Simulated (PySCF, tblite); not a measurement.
Isomers of C7H13FO2. Method: GFN2-xTB as coded in tblite; computed harmonic values from a numerical Hessian at the method's own geometry, unscaled. Errors from tens to a few hundred cm⁻¹ against measured bands are possible. One conformer each.

Electronic energies: PBE0-D3(BJ)/def2-SVP at its own geometries (PySCF, gas phase).

| SMILES | electronic energy, lowest = 0 (kJ/mol) |
| --- | --- |
| CCC[C@@H]1OCCO[C@H]1F | 0.0 |
| CC[C@@]1(O[C@@H](C)F)CCO1 | 18.3 |
| COC(OC)/C(C)=C(/C)F | 97.3 |

How do GFN2-xTB zero-point energies change the relative energies?

| SMILES | ZPE (kJ/mol) | of it from modes above 1550 cm⁻¹ | electronic (kJ/mol) | with ZPE, lowest = 0 (kJ/mol) | lowest mode (cm⁻¹) | rings |
| --- | --- | --- | --- | --- | --- | --- |
| CCC[C@@H]1OCCO[C@H]1F | 509.4 | 230.2 | 0.0 | 0.0 | 65 | 1 |
| CC[C@@]1(O[C@@H](C)F)CCO1 | 503.8 | 234.3 | 18.3 | 12.6 | 32 | 1 |
| COC(OC)/C(C)=C(/C)F | 493.8 | 242.1 | 97.3 | 81.6 | 28 | 0 |

The zero-point energies span 15.6 kJ/mol, from `COC(OC)/C(C)=C(/C)F` to `CCC[C@@H]1OCCO[C@H]1F`. The order is unchanged.

And how do the electronic energies of GFN2-xTB itself compare?

`CCC[C@@H]1OCCO[C@H]1F` 0.0; `CC[C@@]1(O[C@@H](C)F)CCO1` 21.3; `COC(OC)/C(C)=C(/C)F` 95.3 kJ/mol, lowest = 0. Against the energies above, taken from the same isomer `CCC[C@@H]1OCCO[C@H]1F`, the largest difference is 3.0 kJ/mol. The two levels were optimised apart and needn't hold the same conformer.

What do entropy and thermal enthalpy add at 298.15 K and 1 bar (rigid rotor, harmonic oscillator, one conformer each)?

| SMILES | point group | symmetry number | S (J/(mol K)) | H − H(0) (kJ/mol) | ZPE + H − H(0) − TS (kJ/mol) |
| --- | --- | --- | --- | --- | --- |
| CCC[C@@H]1OCCO[C@H]1F | C1 | 1 | 419.6 | 29.76 | 414.1 |
| CC[C@@]1(O[C@@H](C)F)CCO1 | C1 | 1 | 438.1 | 31.97 | 405.1 |
| COC(OC)/C(C)=C(/C)F | C1 | 1 | 487.7 | 37.43 | 385.8 |

Wall-clock times with 23 atoms in the input: PBE0-D3(BJ)/def2-SVP geometry optimisation in PySCF (3 runs), 2.9 to 4.5 min each. They ran on one thread of Arm Neoverse V1 or Arm Neoverse V2. Each time covers all that its run computed. The hosts were shared with other jobs.
